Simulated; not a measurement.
A set of 12 reactions (group exchange), with CCSD(T)/CBS values in kJ/mol:

```csv
reaction,ΔE
`C=[C]([AlH2])S` + `C[SeH]` → `C=C(S)C[SeH]` + `[AlH3]`,44.2
`[SiH3][NH][AlH][TeH]` + `CC(O)O` → `CC(O)(O)[TeH]` + `[AlH2][NH][SiH3]`,168.4
`B/C=N/CN` + `C=[C]([AlH2])S` → `B[C](=C)[AlH2]` + `NC/N=C/S`,-23.9
`OC[SiH](F)S` + `CSC=N` → `CS[SiH](F)S` + `N=CCO`,-76.6
`C[SiH](N)[SeH]` + `N[SiH3]` → `N[SiH2][SeH]` + `C[SiH2]N`,1.8
`N=[C](Cl)[GeH3]` + `O=CO[SiH2]F` → `F[SiH2][O][GeH3]` + `N=C(Cl)C=O`,-35.3
`[ZnH][O][GeH3]` + `CCNC` → `CN[CH2][GeH3]` + `C[O][ZnH]`,128.2
`[NH2][Cd][F]` + `CC` → `C[CH2][Cd][F]` + NH₃,5.8
`BC(=O)OC` + `[CH3][SbH][SiH3]` → `B[SiH2][SbH][CH3]` + `COC=O`,-23.7
`[CH3][AlH][SiH2][SbH2]` + `CCCC` → `CC[CH2][SbH2]` + `[CH3][AlH][SiH2]C`,52.7
`C=N[C](=C)[GeH3]` + `CCNC` → `CN[CH2][GeH3]` + `C=NC(=C)C`,-0.6
`NB(F)[CH2][GeH3]` + `N[SiH3]` → `N[SiH2][CH2][GeH3]` + `NBF`,1.9
```

Program: an electronic-structure code. Geometries: PBE0-D4/def2-TZVP. ΔE: electronic, gas phase. CBS: MP2 limit from def2 TZ/QZ plus the TZ coupled-cluster correction, frozen cores. This one scheme is used for every species. Double bonds are as drawn, so ΔE can hold a change between cis and trans. Functionals use def2-TZVPP. B3LYP here is the variant with VWN-RPA as its local correlation; programs differ in this. def2 core potentials past Kr. For Cd, Ge, Sb, Se, Te outer-core shells are correlated without core-valence functions, which leaves a few kJ/mol of doubt a bond. Scalar relativity is left out up to krypton. One conformer a species, not always the lowest. Close contacts that the SMILES don't draw, and that count in the energies: H···B 1.38 Å in `B[SiH2][SbH][CH3]`.

(1) Give the mean, mean absolute and largest difference (level minus CCSD(T)/CBS, kJ/mol) for: r2SCAN-D4, PBE0-D4, B3LYP-D4, ωB97X-V, ωB97M-V, B2PLYP, PBE, r2SCAN, B3LYP, MP2/def2-TZVPP, CCSD/def2-TZVPP, SCS-MP2/def2-QZVPP, MP2/CBS(def2), CCSD/CBS(def2). (Estimate.)

The largest T1 diagnostic in the set is 0.018, for `BC(=O)OC` (customary mark 0.02).

CCSD(T)/CBS is a level of theory with its own doubt, and the functionals carry their triple-zeta basis error, so these figures describe this set and don't rank the functionals.

Answers

(1) Computed: 
| level | mean | mean absolute | largest |
| --- | --- | --- | --- |
| r2SCAN-D4 | 0.5 | 4.3 | -9.6 |
| PBE0-D4 | -0.5 | 4.5 | -14.9 |
| B3LYP-D4 | 0.2 | 3.7 | 12.6 |
| ωB97X-V | 0.8 | 3.0 | 11.0 |
| ωB97M-V | 0.4 | 2.2 | 5.1 |
| B2PLYP | 1.1 | 3.9 | 12.8 |
| PBE | -0.8 | 7.6 | -18.3 |
| r2SCAN | 0.7 | 4.5 | -8.9 |
| B3LYP | 1.6 | 6.1 | 19.5 |
| MP2/def2-TZVPP | -1.7 | 3.5 | -7.7 |
| CCSD/def2-TZVPP | 0.9 | 3.7 | 14.9 |
| SCS-MP2/def2-QZVPP | -0.3 | 3.5 | 9.8 |
| MP2/CBS(def2) | -1.6 | 3.2 | -11.5 |
| CCSD/CBS(def2) | 1.0 | 2.7 | 11.0 |

Wall times of runs on species here (4 to 14 atoms): PBE0-D4/def2-TZVPP single point (44 runs), 0.35 to 4.8 s each on 2 to 4 threads; r2SCAN-D4/def2-TZVPP single point (44 runs), 0.8 to 7 s each on 2 to 4 threads; wB97X-V/def2-TZVPP single point (44 runs), 1.1 to 12 s each on 2 to 4 threads; MP2/def2-QZVPP single point (37 runs), 3.5 to 54 s each on 2 to 4 threads, plus one NVIDIA H100 GPU for one of the runs; CCSD(T)/def2-QZVPP single point (5 runs), 4.9 s to 4.8 min each on 2 to 4 threads; PBE0-D4/def2-TZVP vibrational analysis (33 runs), 6 s to 3.7 min each on 2 to 4 threads. They ran on various AMD EPYC, Arm Neoverse and Intel Xeon processors (where recorded). Some hosts and some GPUs were shared, and the program was a development build.
